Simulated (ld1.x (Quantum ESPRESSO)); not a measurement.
PBE TM semilocal dataset for uranium, scalar-relativistic all-electron reference.

Input for ld1.x (Quantum ESPRESSO) 7.5:

```
&input
   title='U', zed=92., rel=1, dft='PBE', iswitch=3,
   config='[Rn] 5f3 6d1 7s1.75 7p0.25',
   nld=4, rlderiv=4.10, eminld=-6.0, emaxld=5.0, deld=0.02
 /
 &inputp
   pseudotype=1, tm=.true., lloc=2,
   nlcc=.false.,
   file_pseudopw='U.pp', file_wfcaegen='ae.wfc', file_wfcncgen='nc.wfc'
 /
4
6S  1  0   2.00   0.00  1.65  1.65  0.0
6P  2  1   6.00   0.00  2.95  2.95  0.0
5F  4  3   3.00   0.00  1.50  1.50  0.0
6D  3  2   1.00   0.00  3.80  3.80  0.0
 &test
   configts(1)='5f3 6s2 6p6 6d1 7s1.75 7p0.25'
 /
```

Command:

```bash
ld1.x < U.in > U.out
```

Output (shortened: banner, matrices, multipoles, cross overlaps and the repeated all-electron block are left out):

```
[... start of the log left out ...]
     --------------------- Generating NC pseudopotential ---------------------

      Generating local pot.: lloc=2, matching radius rcloc =   3.8000

      Wfc   6S  rcut= 1.654  Using Troullier-Martins method

      Wfc   6P  rcut= 2.939  Using Troullier-Martins method

      Wfc   5F  rcut= 1.497  Using Troullier-Martins method

       Warning: n=3, l=1 expected 1 nodes, found 0
       Setting wfc to zero for this iteration
       (This warning will only be printed once per wavefunction)

     ------------------- End of pseudopotential generation -------------------

     Computing logarithmic derivative in   4.09383

       Warning: n=4, l=3 expected 0 nodes, found 1
       Setting wfc to zero for this iteration
       (This warning will only be printed once per wavefunction)

       Warning: n=2, l=0 expected 1 nodes, found 0
       Setting wfc to zero for this iteration
       (This warning will only be printed once per wavefunction)

       Warning: n=2, l=1 expected 0 nodes, found 1
       Setting wfc to zero for this iteration
       (This warning will only be printed once per wavefunction)

 %%%%%%%%%%%%%%%%%%%%%%%%%%%%%%%%%%%%%%%%%%%%%%%%%%%%%%%%%%%%%%%%%%%%%%%%%%%%%%
     Error in routine run_pseudo (1):
     Errors in PS-KS equation
 %%%%%%%%%%%%%%%%%%%%%%%%%%%%%%%%%%%%%%%%%%%%%%%%%%%%%%%%%%%%%%%%%%%%%%%%%%%%%%

     stopping ...
```

The run stopped because the pseudo-atom solver did not find the valence states with the expected number of nodes, which is the usual sign of a ghost state.

The run took about 0.95 s on one core of a shared server CPU.
